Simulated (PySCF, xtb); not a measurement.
C3H12Si2, SMILES [SiH3]CCC[SiH3].

xtb with GFN2-xTB at its own geometry gives an orbital gap of 5.69 eV and a dipole moment of 0.46 D.

Coordinates come from a ωB97X-D3(BJ)/def2-SVP optimisation. Other conformers were not sampled.

Task: What does PySCF with PBE/def2-TZVP give? (The exact figures need the calculation; the answer reports its results.)

Result: gap 6.81 eV (levels -7.13 and -0.32 eV), dipole 1.09 D.
